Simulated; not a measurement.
Cr21+, configuration [He] 2s1.

Method: non-relativistic Kohn-Sham, PBE, spin-polarised, spherical densities, point nucleus; open shells are filled with parallel spins first; computed with a radial shooting solver on a logarithmic mesh with Libxc functionals.

Energy parts (eV):
part                      energy
total                 -16969.902
kinetic                16968.292
electron-nucleus      -34591.311
Hartree                 1109.388
exchange-correlation    -456.272

Orbitals (lengths in bohr, moments of r in powers of bohr; r(90%) holds 90 % of the orbital's charge):
[
 {"orbital": "1s up", "occ.": "1", "eigenvalue (eV)": "-7160.165", "<r>": "0.06367", "r(90%)": "0.113"},
 {"orbital": "1s down", "occ.": "1", "eigenvalue (eV)": "-7153.716", "<r>": "0.06366", "r(90%)": "0.113"},
 {"orbital": "2s up", "occ.": "1", "eigenvalue (eV)": "-1672.354", "<r>": "0.2635", "r(90%)": "0.401"}
]

The highest occupied level is 2s up at -1672.4 eV. Virial ratio -V/T = 2.00009. The electron density at the nucleus is 9042 e/bohr^3. Spin moment in Bohr magnetons: 1. The spin density at the nucleus is 489.7 e/bohr^3 (1s 1.5, 2s 488.2), a Fermi contact field of 2.57e+04 T. The density falls to 0.001 e/bohr^3 at r = 0.76 bohr.

Cost: the run behind this took 0.12 s of wall time on one thread of Arm Neoverse N1. The host was shared with other jobs.
